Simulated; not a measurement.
**Molecular dynamics of F₂H₄SSi**

Input file:

```yaml
crystal:
  periodic: [false, false, false]
  atoms:
    - { symbol: Si, position_ang: [-0.488867, 0.47838, -0.315742] }
    - { symbol: H, position_ang: [-0.491662, -1.238986, -0.482799] }
    - { symbol: F, position_ang: [-0.792127, 0.439962, -1.958014] }
    - { symbol: F, position_ang: [0.351233, 1.916168, -0.321688] }
    - { symbol: H, position_ang: [-1.72494, 0.591753, 0.505088] }
    - { symbol: H, position_ang: [0.102801, -1.248543, 0.364295] }
    - { symbol: S, position_ang: [0.975334, -0.402877, 1.513167] }
    - { symbol: H, position_ang: [2.068227, -0.535855, 0.69569] }
basis:
  gaussian: { orbitals: cc-pVDZ }
hamiltonian:
  xc: blyp
md:
  timestep: 0.5
  n_steps: 200
  ensemble: nve
  temperature: 100.0
  initial_velocities: maxwell_boltzmann
  seed: 10096
```

Launched with:

```bash
$ dft run input.yaml --threads 2 --pin off --max-ram 3072MiB --backend cpu --events-out ev --progress --plain --runs-dir out
```

It starts at the highest image of a converged band. Of that band: Neighbouring images differ by up to 1.7 eV, so the band resolves the path poorly. A vibrational analysis at the climbing image gives one clearly imaginary mode, 1101i cm⁻¹: a first-order saddle point.

Output, in part (one step line in 7, the closing report, with atoms numbered from 0):

```
md step     0: t =     0.00 fs  T =   100.0 K  F+E_penalty+E_count = -24211.92361110 eV  E_kin = 0.077556 eV  conserved = -24211.84605510 eV  (26 SCF iters)
md step     7: t =     3.50 fs  T =    69.0 K  F+E_penalty+E_count = -24211.89941763 eV  E_kin = 0.053507 eV  conserved = -24211.84591029 eV  (23 SCF iters)
md step    14: t =     7.00 fs  T =    59.7 K  F+E_penalty+E_count = -24211.89223343 eV  E_kin = 0.046281 eV  conserved = -24211.84595249 eV  (23 SCF iters)
md step    21: t =    10.50 fs  T =    73.0 K  F+E_penalty+E_count = -24211.90242275 eV  E_kin = 0.056590 eV  conserved = -24211.84583280 eV  (27 SCF iters)
md step    28: t =    14.00 fs  T =   199.0 K  F+E_penalty+E_count = -24212.00013747 eV  E_kin = 0.154304 eV  conserved = -24211.84583305 eV  (28 SCF iters)
md step    35: t =    17.50 fs  T =   470.8 K  F+E_penalty+E_count = -24212.21092939 eV  E_kin = 0.365121 eV  conserved = -24211.84580808 eV  (29 SCF iters)
md step    42: t =    21.00 fs  T =   951.1 K  F+E_penalty+E_count = -24212.58389712 eV  E_kin = 0.737637 eV  conserved = -24211.84626019 eV  (28 SCF iters)
md step    49: t =    24.50 fs  T =  1411.2 K  F+E_penalty+E_count = -24212.94089764 eV  E_kin = 1.094493 eV  conserved = -24211.84640469 eV  (29 SCF iters)
md step    56: t =    28.00 fs  T =  1721.8 K  F+E_penalty+E_count = -24213.18165405 eV  E_kin = 1.335393 eV  conserved = -24211.84626123 eV  (27 SCF iters)
md step    63: t =    31.50 fs  T =  1928.0 K  F+E_penalty+E_count = -24213.34128201 eV  E_kin = 1.495287 eV  conserved = -24211.84599536 eV  (28 SCF iters)
md step    70: t =    35.00 fs  T =  2091.1 K  F+E_penalty+E_count = -24213.46760408 eV  E_kin = 1.621784 eV  conserved = -24211.84582056 eV  (27 SCF iters)
md step    77: t =    38.50 fs  T =  2258.1 K  F+E_penalty+E_count = -24213.59719967 eV  E_kin = 1.751309 eV  conserved = -24211.84589043 eV  (29 SCF iters)
md step    84: t =    42.00 fs  T =  2404.3 K  F+E_penalty+E_count = -24213.71049938 eV  E_kin = 1.864645 eV  conserved = -24211.84585452 eV  (27 SCF iters)
md step    91: t =    45.50 fs  T =  2529.4 K  F+E_penalty+E_count = -24213.80773735 eV  E_kin = 1.961664 eV  conserved = -24211.84607368 eV  (29 SCF iters)
md step    98: t =    49.00 fs  T =  2590.3 K  F+E_penalty+E_count = -24213.85508903 eV  E_kin = 2.008948 eV  conserved = -24211.84614064 eV  (28 SCF iters)
md step   105: t =    52.50 fs  T =  2638.7 K  F+E_penalty+E_count = -24213.89276332 eV  E_kin = 2.046504 eV  conserved = -24211.84625910 eV  (27 SCF iters)
md step   112: t =    56.00 fs  T =  2659.9 K  F+E_penalty+E_count = -24213.90909037 eV  E_kin = 2.062884 eV  conserved = -24211.84620634 eV  (28 SCF iters)
md step   119: t =    59.50 fs  T =  2706.3 K  F+E_penalty+E_count = -24213.94522629 eV  E_kin = 2.098921 eV  conserved = -24211.84630486 eV  (26 SCF iters)
md step   126: t =    63.00 fs  T =  2713.2 K  F+E_penalty+E_count = -24213.95037238 eV  E_kin = 2.104263 eV  conserved = -24211.84610905 eV  (28 SCF iters)
md step   133: t =    66.50 fs  T =  2689.1 K  F+E_penalty+E_count = -24213.93161545 eV  E_kin = 2.085545 eV  conserved = -24211.84607069 eV  (29 SCF iters)
md step   140: t =    70.00 fs  T =  2586.3 K  F+E_penalty+E_count = -24213.85179286 eV  E_kin = 2.005845 eV  conserved = -24211.84594788 eV  (27 SCF iters)
md step   147: t =    73.50 fs  T =  2433.7 K  F+E_penalty+E_count = -24213.73328934 eV  E_kin = 1.887450 eV  conserved = -24211.84583959 eV  (28 SCF iters)
md step   154: t =    77.00 fs  T =  2245.3 K  F+E_penalty+E_count = -24213.58725487 eV  E_kin = 1.741351 eV  conserved = -24211.84590340 eV  (28 SCF iters)
md step   161: t =    80.50 fs  T =  2056.2 K  F+E_penalty+E_count = -24213.44067927 eV  E_kin = 1.594710 eV  conserved = -24211.84596961 eV  (28 SCF iters)
md step   168: t =    84.00 fs  T =  1884.6 K  F+E_penalty+E_count = -24213.30770480 eV  E_kin = 1.461597 eV  conserved = -24211.84610784 eV  (29 SCF iters)
md step   175: t =    87.50 fs  T =  1732.5 K  F+E_penalty+E_count = -24213.18984170 eV  E_kin = 1.343695 eV  conserved = -24211.84614669 eV  (29 SCF iters)
md step   182: t =    91.00 fs  T =  1656.6 K  F+E_penalty+E_count = -24213.13101321 eV  E_kin = 1.284786 eV  conserved = -24211.84622696 eV  (27 SCF iters)
md step   189: t =    94.50 fs  T =  1643.2 K  F+E_penalty+E_count = -24213.12047039 eV  E_kin = 1.274417 eV  conserved = -24211.84605364 eV  (28 SCF iters)
md step   196: t =    98.00 fs  T =  1749.8 K  F+E_penalty+E_count = -24213.20317307 eV  E_kin = 1.357041 eV  conserved = -24211.84613208 eV  (28 SCF iters)
md step   200: t =   100.00 fs  T =  1821.4 K  F+E_penalty+E_count = -24213.25856126 eV  E_kin = 1.412624 eV  conserved = -24211.84593683 eV  (26 SCF iters)
Total energy: -24213.25899501 eV, -889.8208557302 hartree
Atom 0 at    -0.395999     0.978560    -0.031237 Å, force     1.488511    -0.948942     0.940863 eV/Å
Atom 1 at    -4.111535    -7.189127    -4.245311 Å, force    -0.495866    -0.287932    -0.515199 eV/Å
Atom 2 at    -0.256330    -0.181177    -1.178606 Å, force    -0.905004     0.511413    -2.004864 eV/Å
Atom 3 at     0.227834     2.467520    -0.448391 Å, force    -0.029177    -0.652160     0.004920 eV/Å
Atom 4 at    -1.782816     1.256697     0.379177 Å, force    -0.292474    -0.082954     0.161363 eV/Å
Atom 5 at    -4.621104    -7.485055    -4.774503 Å, force     0.495910     0.287978     0.515212 eV/Å
Atom 6 at     0.915468    -0.453064     1.168360 Å, force    -0.235545     1.198868     0.935617 eV/Å
Atom 7 at     2.013741    -0.038682     0.460847 Å, force    -0.026355    -0.026271    -0.037911 eV/Å
Dipole moment:    -0.159389     0.157797     0.035142 e Å
```

All steps were run. The conserved energy stayed within 0.049 meV per atom of its start (net change 0.015 meV per atom), so the integration is sound. The kinetic energy rose, since the run started high on the potential surface and went downhill. It ends in pieces (F2H2SSi + H2), so much of that is their flight and rotation, not heat. A run of 0.1 ps of so small a system gives no equilibrium averages. The orbitals stay closed-shell, which can raise the energy where a bond breaks towards radicals; this wasn't checked here.

Between its relaxed ends the band would form Si1–S7, H2–H6 and break Si1–H2, H6–S7. These pairs go: Si1–S7 2.50 → 2.28 Å, H2–H6 1.03 → 0.79 Å, Si1–H2 1.73 → 9.91 Å, H6–S7 1.67 → 10.74 Å. In the last frame they stand as after the step (other bonds may differ from the relaxed reactants and products). It ends as F2H2SSi + H2. Pairs count as bonded within 1.25 times the sum of covalent radii (0.12 Å more for H–H).

Last frame:

```xyz
8
Properties=species:S:1:pos:R:3
Si -0.396 0.979 -0.031
H -4.112 -7.189 -4.245
F -0.256 -0.181 -1.179
F 0.228 2.467 -0.448
H -1.783 1.257 0.379
H -4.621 -7.485 -4.774
S 0.915 -0.453 1.168
H 2.014 -0.039 0.461
```

Run time: 2.3 min on 2 threads of AMD EPYC 9R14 (Zen 4), with other jobs on the host, peak memory 0.14 GiB.
